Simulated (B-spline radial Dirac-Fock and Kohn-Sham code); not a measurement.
Calculated with a radial atomic solver, using independent-particle rates on relativistic LDA orbitals of the hole state (multipoles up to L = 3, Coulomb Auger matrix elements, transition energies from Dirac-Fock). Free neutral atoms.

Question: Order these holes by natural width, smallest first.
A. Fl L2 (2p1/2)
B. Rh K (1s)
C. Am K (1s)
D. Gd L2 (2p1/2)
E. Tb K (1s)

Answer: D (3.91 eV), B (5.63 eV), A (19.7 eV), E (23.2 eV), C (105 eV).
